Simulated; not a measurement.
Question: The mean radii <r> (bohr) of the occupied orbitals of an atom or ion are listed with their occupations. Calculated with a radial shooting solver on a logarithmic mesh with Libxc functionals: Dirac Kohn-Sham, relativistic LDA (MacDonald-Vosko exchange, VWN5 correlation), spin-unpolarised, spherical densities, finite nucleus; Fermi nuclear charge, rms radius of each element as measured or else 0.836 A^(1/3) + 0.57 fm.

| orbital | occ. | <r> |
|---|---|---|
| 1s1/2 | 2 | 0.01208 |
| 2s1/2 | 2 | 0.04975 |
| 2p1/2 | 2 | 0.03975 |
| 2p3/2 | 4 | 0.05106 |
| 3s1/2 | 2 | 0.1300 |
| 3p1/2 | 2 | 0.1214 |
| 3p3/2 | 4 | 0.1416 |
| 3d3/2 | 4 | 0.1214 |
| 3d5/2 | 6 | 0.1272 |
| 4s1/2 | 2 | 0.2801 |
| 4p1/2 | 2 | 0.2768 |
| 4p3/2 | 4 | 0.3154 |
| 4d3/2 | 4 | 0.3087 |
| 4d5/2 | 6 | 0.3197 |
| 4f5/2 | 6 | 0.3018 |
| 4f7/2 | 8 | 0.3070 |
| 5s1/2 | 2 | 0.5654 |
| 5p1/2 | 2 | 0.5807 |
| 5p3/2 | 4 | 0.6571 |
| 5d3/2 | 4 | 0.7074 |
| 5d5/2 | 6 | 0.7312 |
| 6s1/2 | 2 | 1.130 |
| 6p1/2 | 2 | 1.200 |
| 5f5/2 | 4 | 0.8764 |
| 6p3/2 | 4 | 1.346 |

Name the element and its charge. Open shells, if any, fill j = l - 1/2 first.

Answer: Z = 100, fermium, charge +10: Fm10+ in [Rn] 5f4. The 1s radius gives Z: for a bare nucleus <r> = (2 gamma + 1)/(2Z) with gamma = sqrt(1 - (Z/c)^2), 0.01184 bohr for Z = 100, and screening makes it slightly larger (0.01208 here). The occupations add up to 90, and the charge is Z minus that.

Run time: the run behind this took 0.18 s of wall time on one thread (processor not recorded).
